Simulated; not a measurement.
Reactions of CH6BNSSi, SMILES `BSC(=N)[SiH3]`.

Isolated molecules relaxed with PBE0-D4/def2-TZVP; ΔE leaves out vibrations. CBS: MP2 limit from def2 TZ/QZ plus the TZ coupled-cluster correction, frozen cores. This one scheme is used for every species. Functionals use def2-TZVPP. For As, Br outer-core shells are correlated without core-valence functions, which leaves a few kJ/mol of doubt a bond. Scalar relativity is left out up to krypton. Each species was taken in one conformer, which may not be the lowest.

| reaction | r2SCAN-D4 (eV) | B2PLYP (eV) |
| --- | --- | --- |
| `BSC(=N)[SiH3]` + `O[SiH3]` → `N=C([SiH3])O[SiH3]` + `BS` | -0.17 | -0.18 |
| `BSC(=N)[SiH3]` + `OB1CO1` → `BOB1CO1` + `N=C([SiH3])S` | -0.15 | -0.25 |
| `BSC(=N)[SiH3]` + HBr → `BBr` + `N=C([SiH3])S` | 0.12 | 0.08 |
| `BSC(=N)[SiH3]` + `CC(O)[SiH3]` → `BOC(C)[SiH3]` + `N=C([SiH3])S` | -0.55 | -0.61 |
| `BSC(=N)[SiH3]` + `OC[SiH](F)F` → `BOC[SiH](F)F` + `N=C([SiH3])S` | -0.52 | -0.60 |
| `BSC(=N)[SiH3]` + `C[AsH][SiH3]` → `B[SiH2][AsH]C` + `N=C([SiH3])S` | 1.19 | 1.21 |
| `BSC(=N)[SiH3]` + H₂O → `BO` + `N=C([SiH3])S` | -0.47 | -0.55 |

(1) Give the CCSD(T)/CBS values in the same order. (Best estimate.)

Largest T1 diagnostic: 0.015, for `BSC(=N)[SiH3]`.

## Answers

(1) The program gave: -0.11, -0.20, 0.10, -0.54, -0.53, 1.20, -0.42 eV.

Wall times of runs on species here (2 to 14 atoms): PBE0-D4/def2-TZVPP single point (17 runs), 0.2 to 4.7 s each; CCSD(T)/def2-TZVPP single point (17 runs), 0.3 s to 4.4 min each. They ran on 2 to 4 threads of various AMD EPYC, Arm Neoverse and Intel Xeon processors (where recorded). Some hosts were shared, and the program was a development build.
